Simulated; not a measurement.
Question: Fr I, 87 electrons, occupied as [Rn] 5f0.5 7s0.5 (fractional occupations, a model configuration). Calculated with a radial shooting solver on a logarithmic mesh with Libxc functionals: Dirac Kohn-Sham, LDA (Slater exchange, Perdew-Wang correlation), spin-unpolarised, spherical densities, point nucleus; open shells fill j = l - 1/2 first. Some entries of the table are withheld. Estimate them.

| orbital | occ. | eigenvalue (eV) | <1/r> (bohr^-1) | <r^2> (bohr^2) |
|---|---|---|---|---|
| 1s1/2 | 2 | -101136.7 | 111.6 | 0.0003055 |
| 2s1/2 | 2 | -18485.65 | (1) | 0.004544 |
| 2p1/2 | 2 | -17793.54 | 27.78 | 0.003166 |
| 2p3/2 | 4 | -14886.33 | 21.36 | 0.004339 |
| 3s1/2 | 2 | -4559.894 | 10.18 | 0.02941 |
| 3p1/2 | 2 | -4245.958 | 10.09 | 0.02656 |
| 3p3/2 | 4 | -3586.379 | 8.394 | 0.03279 |
| 3d3/2 | 4 | -3078.630 | 8.299 | 0.02479 |
| 3d5/2 | 6 | -2941.141 | 7.939 | 0.02646 |
| 4s1/2 | 2 | -1103.515 | 4.349 | 0.1386 |
| 4p1/2 | 2 | -964.7995 | 4.239 | 0.1393 |
| 4p3/2 | 4 | -797.6784 | 3.652 | 0.1687 |
| 4d3/2 | 4 | -573.7227 | (2) | 0.1712 |
| 4d5/2 | 6 | -542.6383 | (3) | 0.1809 |
| 4f5/2 | 6 | -249.5285 | 3.043 | 0.1840 |
| 4f7/2 | 8 | -241.9050 | 2.996 | 0.1892 |
| 5s1/2 | 2 | -222.8645 | 1.879 | 0.6294 |
| 5p1/2 | 2 | -171.8210 | (4) | 0.6993 |
| 5p3/2 | 4 | -135.7461 | (5) | 0.8551 |
| 5d3/2 | 4 | -62.2786 | 1.301 | 1.182 |
| 5d5/2 | 6 | -57.2867 | 1.254 | 1.261 |
| 6s1/2 | 2 | -30.4578 | 0.7450 | 3.482 |
| 6p1/2 | 2 | (6) | 0.6345 | 4.750 |
| 6p3/2 | 4 | (7) | 0.5462 | 6.238 |
| 7s1/2 | 0.5 | -3.6386 | 0.2501 | 28.19 |
| 5f5/2 | 0.5 | -0.2857 | 0.04097 | 745.5 |
| 5f7/2 | 0 | -0.2857 | 0.04097 | 745.5 |

Answer: 
(1) 2s1/2 <1/r> (bohr^-1): 27.87
(2) 4d3/2 <1/r> (bohr^-1): 3.466
(3) 4d5/2 <1/r> (bohr^-1): 3.340
(4) 5p1/2 <1/r> (bohr^-1): 1.763
(5) 5p3/2 <1/r> (bohr^-1): 1.547
(6) 6p1/2 eigenvalue (eV): -17.6988
(7) 6p3/2 eigenvalue (eV): -13.0508

Cost: the calculation behind this took 0.31 s of wall time on one thread (processor not recorded).
